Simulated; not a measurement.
Species: Th4+. Configuration: [Xe] 4f14 5d10 6s1 6p6 7s1 (not the ground configuration). Method: scalar-relativistic Kohn-Sham, XLYP, spin-polarised, spherical densities, finite nucleus; open shells are filled with parallel spins first (spin-orbit coupling, left out, can overturn this in heavy ions); Fermi nuclear charge, rms radius 5.7848 fm; computed with a radial shooting solver on a logarithmic mesh with Libxc functionals.

Unscreened Slater integrals over Kohn-Sham orbitals (eV). They are taken over the spin-up orbitals.

integral     value
F0(7s,7s)   7.9386
F0(7s,6p)   9.3876
G1(7s,6p)   1.0871
F0(7s,6s)   9.6579
G0(7s,6s)  0.54477
F0(7s,5d)   10.215
G2(7s,5d)  0.52570
F0(6p,6p)   13.778
F2(6p,6p)   7.5905
F0(6p,6s)   14.833
G1(6p,6s)   9.4325
F0(6p,5d)   16.625
F2(6p,5d)   5.8294
G1(6p,5d)   1.8130
G3(6p,5d)   1.7330
F0(6s,6s)   16.323
F0(6s,5d)   19.083
G2(6s,5d)   3.4577
F0(5d,5d)   26.430
F2(5d,5d)   14.041
F4(5d,5d)   9.5566

Cost: the run behind this took 0.3 s (wall time) on one thread (processor not recorded).
